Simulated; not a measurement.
Results of a calculation; reference values are marked as such.
Neutral cerium, configuration [Xe] 4f1 5d1 6s2 (the NIST ground configuration).

Level of theory: scalar-relativistic Kohn-Sham, B86b exchange with PBE correlation, spin-polarised, spherical densities, point nucleus; open shells are filled with parallel spins first (spin-orbit coupling, left out, can overturn this in heavy ions) (a radial shooting solver on a logarithmic mesh with Libxc functionals).

Energy parts (eV):
| part | energy |
|---|---|
| total | -241129.29 |
| kinetic | 255588.87 |
| electron-nucleus | -584076.76 |
| Hartree | 93075.32 |
| exchange-correlation | -5716.72 |

Orbitals (lengths in bohr, moments of r in powers of bohr; r(max) is where P^2 peaks):
| orbital | occ. | eigenvalue (eV) | r(max) |
|---|---|---|---|
| 1s up | 1 | -40275.40 | 0.01574 |
| 1s down | 1 | -40275.40 | 0.01574 |
| 2s up | 1 | -6448.542 | 0.08906 |
| 2s down | 1 | -6448.514 | 0.08906 |
| 2p up | 3 | -5774.985 | 0.07167 |
| 2p down | 3 | -5774.965 | 0.07167 |
| 3s up | 1 | -1388.705 | 0.2546 |
| 3s down | 1 | -1388.447 | 0.2546 |
| 3p up | 3 | -1174.519 | 0.2492 |
| 3p down | 3 | -1174.261 | 0.2492 |
| 3d up | 5 | -870.3609 | 0.2052 |
| 3d down | 5 | -870.1485 | 0.2052 |
| 4s up | 1 | -281.3292 | 0.5930 |
| 4s down | 1 | -280.5554 | 0.5930 |
| 4p up | 3 | -211.4245 | 0.6191 |
| 4p down | 3 | -210.6448 | 0.6191 |
| 4d up | 5 | -110.8314 | 0.6523 |
| 4d down | 5 | -110.0409 | 0.6521 |
| 4f up | 1 | -5.7200 | 0.7081 |
| 4f down | 0 | -4.9193 | 0.7078 |
| 5s up | 1 | -40.9173 | 1.372 |
| 5s down | 1 | -40.1386 | 1.372 |
| 5p up | 3 | -23.5515 | 1.545 |
| 5p down | 3 | -22.7792 | 1.545 |
| 5d up | 1 | -3.3365 | 2.156 |
| 5d down | 0 | -2.7215 | 2.172 |
| 6s up | 1 | -3.9143 | 3.707 |
| 6s down | 1 | -3.5575 | 3.786 |

The highest occupied level is 5d up at -3.337 eV. The configuration is held as typed, so some empty levels lie below it. Summed over all electrons, <r^2> = 92.89 bohr^2, which gives a Langevin (diamagnetic) susceptibility term of -73.6 x 10^-6 cm^3/mol. For comparison, the ionisation energy in NIST's Atomic Spectra Database is 5.539 eV (measured). In exact Kohn-Sham theory the highest level is minus the ionisation energy, but local and semilocal functionals leave it too shallow, through self-interaction and a potential that decays too fast; potentials with the right tail come closer. Spin moment in Bohr magnetons: 2.

The calculation behind this took 0.28 s of wall time on one thread (processor not recorded).
